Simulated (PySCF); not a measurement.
Job file and geometry (Å, from GFN2-xTB) of an NMR shielding run on SMILES BBCB(F)Br, CH5B3BrF, PySCF 2.14.0, density-fitted response routines, GIAO PBE0/pcSseg-1 NMR shielding, non-relativistic, gas phase; density fitting, a coarse starting grid and PySCF grid level 2 are the driver's defaults:

```
$ OMP_NUM_THREADS=1 python probes_run.py task.json out

{"job": {"kind": "nmr", "xc": "PBE0", "basis": "pcSseg-1"}, "charge": 0, "multiplicity": 1}
B      1.961922     0.133699    -0.183722
B      0.641278    -0.536590     0.477902
C     -0.753043    -0.634904    -0.308259
B     -1.609357     0.585893     0.166661
F     -2.359173     0.522906     1.249226
Br    -1.584338     2.254653    -0.704845
H      2.181409     1.283567    -0.113891
H      2.769336    -0.483847    -0.767009
H      0.608584    -0.942201     1.582604
H     -0.598982    -0.614218    -1.387226
H     -1.252211    -1.566287    -0.037405
```

Problem. What does the program print?

Solution. 
```
coarse grid: 45712 points
cycle   1  E = -2788.8062380602  dE = -7.297e-01  |g| = 8.412e-01  |ddm| = 3.017e+00
cycle   2  E = -2788.7778033822  dE =  2.843e-02  |g| = 7.830e-01  |ddm| = 7.703e-01
cycle   3  E = -2788.8584134804  dE = -8.061e-02  |g| = 2.256e-01  |ddm| = 5.537e-01
cycle   4  E = -2788.8655049192  dE = -7.091e-03  |g| = 4.364e-02  |ddm| = 1.414e-01
cycle   5  E = -2788.8658116927  dE = -3.068e-04  |g| = 1.030e-02  |ddm| = 3.607e-02
cycle   6  E = -2788.8658382373  dE = -2.654e-05  |g| = 1.700e-03  |ddm| = 1.008e-02
cycle   7  E = -2788.8658388369  dE = -5.997e-07  |g| = 6.299e-04  |ddm| = 2.168e-03
final grid: 96376 points
cycle   8  E = -2788.8658751727  dE =  3.052e-08  |g| = 7.620e-04  |ddm| = 1.700e-03
cycle   9  E = -2788.8658750630  dE =  1.097e-07  |g| = 9.746e-04  |ddm| = 1.772e-03
cycle  10  E = -2788.8658753438  dE = -2.808e-07  |g| = 8.110e-05  |ddm| = 1.022e-03
cycle  11  E = -2788.8658753447  dE = -8.831e-10  |g| = 5.191e-06  |ddm| = 7.226e-05
converged SCF energy = -2788.8658753447

GIAO shielding tensors (ppm)
atom      isotropic    diamagn.    paramagn.     s11        s22        s33       span
  0 B       -4.765     195.747    -200.511   -126.755    -22.550    135.011    261.767
  1 B       -2.921     194.628    -197.550   -117.351    -16.794    125.380    242.731
  2 C      146.325     257.522    -111.197     83.878    142.804    212.293    128.415
  3 B       51.497     191.004    -139.506      7.760     70.995     75.737     67.977
  4 F      163.438     465.154    -301.716      1.989     98.790    389.535    387.546
  5 Br    2251.522    3125.037    -873.515   1655.277   2416.238   2683.051   1027.774
  6 H       21.754      29.425      -7.672      8.733     25.633     30.896     22.162
  7 H       21.744      29.415      -7.671     10.079     24.993     30.161     20.081
  8 H       22.099      29.713      -7.615     11.874     25.256     29.166     17.293
  9 H       28.564      32.305      -3.741     25.910     27.679     32.103      6.193
 10 H       29.154      30.479      -1.325     25.448     26.728     35.286      9.838
```

Relativistic effects, spin–orbit coupling among them, are left out; they matter for Br and for the light atoms bonded to it.

Size and cost of the density-fitted run: 151 basis functions, 18 s wall time on 1 thread of an Arm Neoverse V1, shared host; peak memory 0.79 GiB.
